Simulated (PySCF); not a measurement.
# Eu(mal)3 at several levels of theory

Computed with PySCF 2.14.0 (density fitting, no spin-orbit coupling) at the geometry relaxed with PBE0:

```xyz
25
Eu(mal)3 (singlet in the valence; each metal's 4f electrons, 6 of them, lie in its core potential, out of spins and levels)
Eu    0.0000    0.0000    0.0000
O     1.8634   -0.6013    1.2569
O     1.8634    0.6014   -1.2569
C     3.1124   -0.5293    1.1084
C     3.1124    0.5293   -1.1084
C     3.7857    0.0000    0.0000
H     3.7360   -0.9252    1.9357
H     3.7360    0.9252   -1.9357
H     4.8764    0.0000    0.0000
O    -0.4109    1.9144    1.2569
O    -1.4525    1.3130   -1.2569
C    -1.0979    2.9601    1.1084
C    -2.0146    2.4308   -1.1084
C    -1.8929    3.2785    0.0000
H    -1.0668    3.6981    1.9357
H    -2.6693    2.7729   -1.9357
H    -2.4382    4.2231    0.0000
O    -1.4525   -1.3131    1.2569
O    -0.4109   -1.9144   -1.2569
C    -2.0146   -2.4308    1.1084
C    -1.0978   -2.9601   -1.1084
C    -1.8928   -3.2785    0.0000
H    -2.6693   -2.7729    1.9357
H    -1.0667   -3.6981   -1.9357
H    -2.4382   -4.2231    0.0000
```

```json
{"level": "PBE0", "basis": "Eu lcecp-1-SVP with ECP52, O def2-SVP, C def2-SVP, H def2-SVP", "state": "singlet", "HOMO (eV)": "-6.81", "gap (eV)": "5.18", "charge on Eu1 (e)": "1.35", "population of f-type functions on Eu1 (polarisation alone where 4f lies in the core)": "0.08", "dipole about the centre of mass (D)": "0.00", "largest force component (eV/Å)": "0.01"}
{"level": "wB97X", "basis": "the same", "state": "singlet", "HOMO (eV)": "-8.97", "gap (eV)": "9.49", "charge on Eu1 (e)": "1.31", "population of f-type functions on Eu1 (polarisation alone where 4f lies in the core)": "0.08", "dipole about the centre of mass (D)": "0.00", "largest force component (eV/Å)": "0.04"}
{"level": "CAM-B3LYP", "basis": "the same", "state": "singlet", "HOMO (eV)": "-7.99", "gap (eV)": "7.51", "charge on Eu1 (e)": "1.26", "population of f-type functions on Eu1 (polarisation alone where 4f lies in the core)": "0.08", "dipole about the centre of mass (D)": "0.00", "largest force component (eV/Å)": "0.09"}
{"level": "BP86", "basis": "the same", "state": "singlet", "HOMO (eV)": "-5.83", "gap (eV)": "3.21", "charge on Eu1 (e)": "1.13", "population of f-type functions on Eu1 (polarisation alone where 4f lies in the core)": "0.08", "dipole about the centre of mass (D)": "0.00", "largest force component (eV/Å)": "1.05"}
```

In the lcecp rows the 4f levels are missing from HOMO and gap, and the state counts the valence alone.

Charges are Mulliken's, which hang on the basis. The relaxation used the grid (50, 194), these runs (75, 302) or, all-electron (x2c bases, spin-free X2C Hamiltonian), (99, 590).

What does TPSS with Eu lcecp-1-SVP with ECP52, O def2-SVP, C def2-SVP, H def2-SVP give here?

state singlet, HOMO (eV) -5.74, gap (eV) 3.35, charge on Eu1 (e) 1.23, population of f-type functions on Eu1 (polarisation alone where 4f lies in the core) 0.08, dipole about the centre of mass (D) 0.00, largest force component (eV/Å) 0.92. Time: 46 s on 8 threads of Arm Neoverse V1, with other jobs on the host, from an already converged density.

In the first row's basis the gap widens with exact exchange: 3.2 to 3.4 eV for BP86, TPSS (none); 5.2 eV for PBE0 (a fixed share); 7.5 to 9.5 eV for CAM-B3LYP, wB97X (rising or full at long range).

An lcecp potential fixes the number of 4f electrons, so in runs with it no electron can move into or out of that shell.
